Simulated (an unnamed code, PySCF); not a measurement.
C6H7N, charge -1, doublet, at a GFN2-xTB geometry (a state made from the parent by changing its charge; the spin is typed, not shown lowest) (a gas-phase anion, which may not be bound at this level). Base run: CASSCF(5,7)/STO-3G (PySCF).

The PySCF input:
```python
from pyscf import gto, scf, mcscf
import numpy

mol = gto.Mole()
mol.atom = '''
    N     2.30410382   -0.38067175    0.32482320
    C     0.90243619   -0.14326808    0.11475574
    C     0.35525689    1.05310369    0.53926537
    C    -1.07478493    1.26622713    0.38272783
    C    -1.83903784    0.27585071   -0.19939572
    C    -1.29119500   -0.91287867   -0.63595786
    C     0.13851148   -1.12937886   -0.48099889
    H     2.67126006   -1.00214438   -0.38932552
    H     2.81983262    0.49388269    0.31003537
    H     0.97354829    1.82118219    0.99543783
    H    -1.51471043    2.19978486    0.72130530
    H    -2.91338117    0.43891608   -0.31998051
    H    -1.90059772   -1.68584424   -1.09514380
    H     0.58820089   -2.05901047   -0.81846986
'''
mol.basis = 'sto-3g'
mol.charge = -1
mol.spin = 1
mol.verbose = 3
mol.build()

mf = scf.ROHF(mol)
mf.kernel()
mc = mcscf.CASSCF(mf, 7, 5)
mc.fix_spin_(ss=0.75)
mc.kernel()
occ = numpy.linalg.eigvalsh(mc.fcisolver.make_rdm1(mc.ci, mc.ncas, mc.nelecas))[::-1]
ss = mc.fcisolver.spin_square(mc.ci, mc.ncas, mc.nelecas)[0]
print('natural occupations', occ.round(4), ' <S^2>', round(ss, 4))
```

Programs used: unnamed code, PySCF; a row that names a program was run with it.

The base run was repeated with changes; each row names its change, and settings that it needs were set with it.

```tsv
change	ΔE vs base (kcal/mol)	natural occupations	<S^2> of the state
base	0.000	1.94 1.92 1.00 0.08 0.06 0.00 0.00	0.75
orbitals = fixed (CASCI)	10.06	1.96 1.95 0.99 0.06 0.04 0.00 0.00	0.75
code = unnamed	0.017	-	-
active space = 3 electrons, 3 orbitals	16.95	1.91 1.00 0.09	0.75
active space = 9 electrons, 8 orbitals	-24.63	1.98 1.95 1.95 1.91 1.00 0.10 0.08 0.02	0.75
fix_spin_ = off	0.000	1.94 1.92 1.00 0.08 0.06 0.00 0.00	0.75
state_average = 2 states	4.77	-	-
solver = newton	6.00	1.96 1.94 1.00 0.06 0.05 0.00 0.00	0.75
orbitals = fixed (CASCI); correction = SC-NEVPT2	-205.4	1.96 1.95 0.99 0.06 0.04 0.00 0.00	0.75
correction = SC-NEVPT2	-203.1	1.94 1.92 1.00 0.08 0.06 0.00 0.00	0.75
active space = 7 electrons, 9 orbitals	-16.12	1.95 1.95 1.91 1.00 0.10 0.08 0.00 0.00 0.00	0.75
```

Active orbitals are taken around the Fermi level unless the row says otherwise; CASSCF can end in different local minima, and two programs can end on different orbitals. State-averaged rows give the lowest state.

Open shells are given as the SCF converged; they aren't shown to be the lowest states, and a large step between rows can be another state.

A gas-phase anion may not be bound at this level; its values then depend on the basis.
